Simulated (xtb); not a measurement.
Someone meant to run GFN2-xTB (xtb 6.7.1) on BrGe, charge +1, singlet, at a GFN2-xTB geometry (a state made from the parent by changing its charge).

xtb was given this input:
```
$ xtb mol.xyz --gfn 2 --chrg 1 --uhf 0 --json

# file mol.xyz
3

Ge   -0.00000000   -0.00000000   -1.16424667
Ge   -0.00000000   -0.00000000   -1.16424667
Br    0.00000000    0.00000000    1.06445410
```

Output, abridged:

```
   ID    Z sym.   atoms
    1   32 Ge     1, 2
    2   35 Br     3

           -------------------------------------------------
          |                Calculation Setup                |
           -------------------------------------------------

########################################################################
[ERROR] Program stopped due to fatal error
-3- Some atoms in the start geometry are *very* close
-2- XTB REFUSES TO CONTINUE WITH THIS CALCULATION!
-1- Found *very* short distance of  0.000E+00 for Ge1-Ge2
########################################################################
```

Q: Why isn't this the intended calculation, and what should change?

A: The line of atom 1 was pasted twice. The program stops before any SCF cycle: `-1- Found *very* short distance of  0.000E+00 for Ge1-Ge2`. Mend: delete the second copy.
```diff
 # file mol.xyz
-3
+2
-Ge   -0.00000000   -0.00000000   -1.16424667
```
The mended run converges to -5.59472 Eh.
